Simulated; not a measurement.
Polarisabilities and homonuclear dispersion coefficients (atomic units). Calculated with a radial shooting solver on a logarithmic mesh with Libxc functionals: scalar-relativistic Kohn-Sham, LDA (Slater exchange, VWN5 correlation), spin-polarised, spherical densities, finite nucleus; open shells are filled with parallel spins first (spin-orbit coupling, left out, can overturn this in heavy ions); Fermi nuclear charge, rms radius of each element as measured or else 0.836 A^(1/3) + 0.57 fm. Response by self-consistent Sternheimer equations with the Hartree and adiabatic LDA kernel, the relativistic mass of each level held fixed and spin-orbit coupling left out. For heavy and open-shell atoms this level of theory can miss by tens of per cent. "Uncoupled" leaves out the induced potential. Quadrupole and octupole values are given only where no p, d or f shell is open.

| species | configuration | alpha1 (bohr^3) | alpha1, uncoupled | C6 | recommended alpha1 |
|---|---|---|---|---|---|
| Eu | [Xe] 4f7 6s2 | 168.0 | 316.3 | 2613 | 184 +/- 20 |
| Tc+ | [Kr] 4d5 5s1 | 32.69 | 52.69 | 241.4 | - |
| Ti+ | [Ar] 3d2 4s1 | 42.63 | 58.90 | 262.4 | - |
| Te | [Kr] 4d10 5s2 5p4 | 40.68 | 64.13 | 447.2 | 38 +/- 4 |
| Bk | [Rn] 5f9 7s2 | 123.8 | 236.1 | 1816 | 125 +/- 25 |

Recommended values: Schwerdtfeger and Nagle, table of static dipole polarisabilities (2023 update), measured or computed.

Timing: 5 timed runs behind this took 0.69 to 5.1 s of wall time each (median 1.6 s), on one thread (processor not recorded).
